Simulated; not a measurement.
Saddle point of CH7Cl3Si2, closed shell (CH₆Cl₂Si₂ ([CH3][Si]([SiH3])([Cl])[Cl]) + HCl → CH₄Cl₂Si ([CH3][SiH]([Cl])[Cl]) + SiH₃Cl ([SiH3][Cl]); bonds formed: Si1–H6, Si2–Cl7; bonds broken: Si1–Si2, H6–Cl7), PBE0-D4/def2-TZVP structure:

Si1  (-0.868, 0.184, -0.144)
Si2  (0.750, -1.457, 1.150)
Cl3  (-1.885, -1.272, -1.141)
Cl4  (-1.903, 0.821, 1.490)
C5  (-0.455, 1.588, -1.263)
H6  (0.806, -0.127, 0.128)
Cl7  (2.554, 0.092, -0.019)
H8  (1.363, -2.530, 0.350)
H9  (1.376, -0.980, 2.393)
H10  (-0.627, -1.921, 1.513)
H11  (0.141, 1.226, -2.102)
H12  (0.127, 2.334, -0.720)
H13  (-1.377, 2.041, -1.635)
(Å)

Energies are electronic, without zero-point energy. Barriers and step energies count from the start structure reached by relaxing down the imaginary mode; all methods use the PBE0-D4 structures, on which another method's saddle can fall below an end. Computed with an electronic-structure code (basis: def2-TZVPP, with def2-QZVPP for the basis limit); correlated methods freeze the cores. B3LYP uses VWN-RPA correlation. Extrapolation: Hartree–Fock as exp(−7.88 √X), correlation as X^−2.97.

| method | barrier (eV) | step energy (eV) |
| --- | --- | --- |
| SPW92 | 1.128 | -0.808 |
| PBE-D4 | ? | -0.820 |
| BLYP-D4 | 1.485 | -0.925 |
| r2SCAN-D4 | 1.442 | -0.980 |
| B97M-V | 1.632 | -0.971 |
| PBE0-D4 | ? | -0.902 |
| B3LYP-D4 | 1.630 | -0.985 |
| r2SCAN0-D4 | 1.582 | -1.019 |
| BHLYP-D4 | 1.830 | -1.081 |
| CAM-B3LYP-D4 | 1.758 | -1.034 |
| wB97X-V | 1.781 | -1.022 |
| wB97M-V | ? | -1.072 |
| B2PLYP | 1.728 | -1.038 |
| PBE-QIDH | 1.686 | -1.008 |
| RPA on PBE | 1.820 | -0.980 |
| HF | 2.356 | -1.238 |
| MP2 | 1.688 | -1.072 |
| CCSD | 1.930 | -1.017 |
| CCSD(T) | 1.811 | -0.983 |

Problem. Fill in the withheld barriers. (Judge from chemistry; the value comes from the calculation.)

Solution. By the calculation: PBE-D4 1.372; wB97M-V 1.667; PBE0-D4 1.554 eV. Each is the energy of the saddle less that of the start structure, by the same method.

For comparison, the barrier by CCSD(T) at an estimated basis limit (MP2 extrapolated from triple and quadruple zeta, plus CCSD(T) − MP2 in triple zeta) is 1.706 eV.

The T1 diagnostic stays at or below 0.012.

Labels in which every atom is bracketed show which atoms are joined, not bond orders.

For scale, one of the runs: CCSD(T)/def2-TZVPP, 339 basis functions, launched by `dft run in.yaml --threads 4 --pin off --events-out ev --progress --plain --max-ram 46080MiB --backend cuda --devices 0, --max-vram 37GiB`. Hardware: 4 CPU threads of an AMD EPYC 7R13 and a share of one NVIDIA H100, shared host. Wall time 11 s; peak host memory 0.88 GiB.
